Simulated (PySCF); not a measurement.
# Building multiplets from coupling constants

Atom-mapped SMILES (the numbers label the heavy atoms): `[NH2:1][c:2]1[cH:3][cH:4][cH:5][n:6][cH:7]1`; H(Xn) means a hydrogen on atom n.

- NMR shieldings at KT2/pcSseg-2/GIAO
- couplings computed with B3LYP/pcJ-1 (spin–dipole term only in couplings to heteroatoms)
- coordinates at the PBE0-D3(BJ)/def2-SVP level
- program: PySCF 2.14.0 with density-fitted response routines
- one conformer, one averaged value for each set of equivalent atoms, relativity neglected, gas phase

Scale: 13C (σ = 182.28 ppm) and 1H (σ = 31.18 ppm) against TMS (reference shieldings calculated alike).

Spectrometer: 400 MHz for 1H. First-order analysis; couplings under 1 Hz (under 4 Hz in carbon signals) are ignored, and nearly equal couplings are merged; the smaller ones broaden or split the lines further.

Q: What pattern does C5 show in the proton-coupled 13C spectrum?

A: A doublet of doublets of doublets at δ 137.1: 189.2 Hz to H(C5) (1 × 1H, 1 bond away), 11.7 Hz to H(C7) (1 × 1H, 3 bonds away), 7.0 Hz to H(C3) (1 × 1H, 3 bonds away). Lines in Hz from the centre (relative intensity): +104.0 (1), +97.0 (1), +92.2 (1), +85.2 (1), -85.2 (1), -92.2 (1), -97.0 (1), -104.0 (1). The outer lines are 207.9 Hz apart, the sum of the couplings kept, or 2.067 ppm at this field.

Q: What pattern does H(C7) show (1H)?

A: A doublet at δ 8.00: 3.0 Hz to H(C3) (1 × 1H, 4 bonds away). Lines in Hz from the centre (relative intensity): +1.5 (1), -1.5 (1). The outer lines are 3.0 Hz apart, the sum of the couplings kept, or 0.007 ppm at this field.

Q: What pattern does H(C4) show (1H)?

A: A doublet of doublets at δ 6.78: 8.9 Hz to H(C3) (1 × 1H, 3 bonds away), 5.2 Hz to H(C5) (1 × 1H, 3 bonds away). Lines in Hz from the centre (relative intensity): +7.0 (1), +1.9 (1), -1.9 (1), -7.0 (1). The outer lines are 14.1 Hz apart, the sum of the couplings kept, or 0.035 ppm at this field.

Q: What pattern does H(C3) show (1H)?

A: A doublet of doublets of doublets at δ 6.60: 8.9 Hz to H(C4) (1 × 1H, 3 bonds away), 3.0 Hz to H(C7) (1 × 1H, 4 bonds away), 1.2 Hz to H(C5) (1 × 1H, 4 bonds away). Lines in Hz from the centre (relative intensity): +6.5 (1), +5.3 (1), +3.5 (1), +2.4 (1), -2.4 (1), -3.5 (1), -5.3 (1), -6.5 (1). The outer lines are 13.1 Hz apart, the sum of the couplings kept, or 0.033 ppm at this field.

OH and NH positions are those of a molecule without intermolecular hydrogen bonds; in solution they move with solvent, concentration and temperature, and exchange usually removes their couplings. Unscaled 3J(H,H) at this level run about 10 % above measured values.

Wall-clock times with 13 atoms in the input: B3LYP/pcJ-1 indirect spin-spin coupling, 38 s; KT2/pcSseg-2 NMR shielding, 61 s. They ran on one thread (processor not recorded). This isn't a like-for-like benchmark.
